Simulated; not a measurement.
Reactions of ClGe$_{2}$H$_{5}$ (`[Cl][GeH2][GeH3]`).

Isolated molecules relaxed with PBE0-D4/def2-TZVP; ΔE leaves out vibrations. CBS: MP2 limit from def2 TZ/QZ plus the TZ coupled-cluster correction, frozen cores. This one scheme is used for every species. Double bonds are as drawn, so ΔE can hold a change between cis and trans. Functionals use def2-TZVPP. No spin–orbit coupling; open shells (•) take unrestricted orbitals. def2 core potentials past Kr. For Ga, Ge, I outer-core shells are correlated without core-valence functions, which leaves a few kJ/mol of doubt a bond. Scalar relativity is left out up to krypton. Each species was taken in one conformer, which may not be the lowest.

```
                                                                            reaction  ωB97X-V (kcal/mol)  PBE-D4 (kcal/mol)  CCSD(T)/CBS(def2) (kcal/mol)
             `[Cl][GeH2][GeH3]` + `OC#C[SiH3]` → `[SiH3]C#C[O][GeH3]` + `[Cl][GeH3]`                -3.2                0.3                          -2.0
     `[Cl][GeH2][GeH3]` + `[SiH3][AlH][SH]` → `[SH][GeH2][Cl]` + `[SiH3][AlH][GeH3]`                18.3               17.3                          18.5
           `[Cl][GeH2][GeH3]` + `C[SiH2][GaH2]` → `C[SiH]([GaH2])[GeH2][GeH3]` + HCl                10.6                6.5                           7.7
              `[Cl][GeH2][GeH3]` + `C/N=C(/O)F` → `[F][GeH]([Cl])[GeH3]` + `C/N=C/O`               -24.7              -24.3                         -26.8
`[Cl][GeH2][GeH3]` + `[CH3][Al]([OH])[F]` → `[CH3][Al]([F])[O][GeH3]` + `[Cl][GeH3]`                -1.6                3.1                          -0.1
                                    `[Cl][GeH2][GeH3]` + HI → `[Cl][GeH2][I]` + GeH₄               -12.2              -11.1                         -12.1
       `[Cl][GeH2][GeH3]` + `B[Si](F)(F)F` → `F[Si](F)(F)[GeH3]` + `[BH2][GeH2][Cl]`                 2.1                1.4                           1.8
                             `[Cl][GeH2][GeH3]` + `[OH]`• → `[Cl][GeH][GeH3]`• + H₂O               -36.4              -43.8                         -39.1
                   `[Cl][GeH2][GeH3]` + `C=C(N)O` → `[Cl][GeH3]` + `C=C(N)[O][GeH3]`                 1.9                5.6                           2.6
     `[Cl][GeH2][GeH3]` + `F[CH2][GeH2][GeH3]` → `[GeH3][GeH2][GeH2][GeH3]` + `FCCl`                13.2               10.1                          12.0
```

Largest T1 diagnostic: 0.013, for `OC#C[SiH3]`.

Wall-clock times of runs on species here (2 to 16 atoms): PBE-D4/def2-TZVPP single point (29 runs), 0.25 to 24 s each on 2 to 4 threads, plus one NVIDIA H100 GPU for 2 of the runs; wB97X-V/def2-TZVPP single point (29 runs), 0.5 to 29 s each on 2 to 4 threads, plus one NVIDIA H100 GPU for 2 of the runs; PBE0-D4/def2-TZVP relaxation (28 runs), 0.65 s to 2.5 min each on 2 to 4 threads, plus one NVIDIA H100 GPU for 3 of the runs; PBE0-D4/def2-TZVP vibrational analysis (25 runs), 0.8 s to 7.1 min each on 2 to 4 threads, plus one NVIDIA H100 GPU for 2 of the runs. They ran on various AMD EPYC, Arm Neoverse and Intel Xeon processors (where recorded). Some hosts and some GPUs were shared, so the times are rough. The program was a development build.
